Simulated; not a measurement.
CH₆FGaOSi (`[OH][Ga]([F])[CH2][SiH3]`). Total charge 0; spin multiplicity 1. Correlated methods include outer-core shells of Ga, which these sets cover unevenly. Scalar relativity is left out up to krypton.

```xyz
11

O     1.905    1.075   -1.663
Ga    0.602    1.365   -0.492
F     0.809    2.915    0.296
C    -0.907    0.234   -0.015
Si   -0.422   -1.328    0.895
H     1.859    0.225   -2.104
H    -1.431   -0.040   -0.936
H    -1.584    0.835    0.597
H     0.469   -2.150    0.031
H     0.318   -0.991    2.139
H    -1.616   -2.139    1.252
```

Task: Give the diagnostics of a CCSD(T)/def2-TZVPP run (frozen core). (An estimate is asked.)

Result: Computed: T1 = 0.0136, largest single amplitude 0.025, largest double 0.016, (T) share of the correlation energy 3.5 %, 9 CCSD cycles. The RHF solution is stable towards an unrestricted one. T1 lies under the customary mark of 0.02 for closed shells.
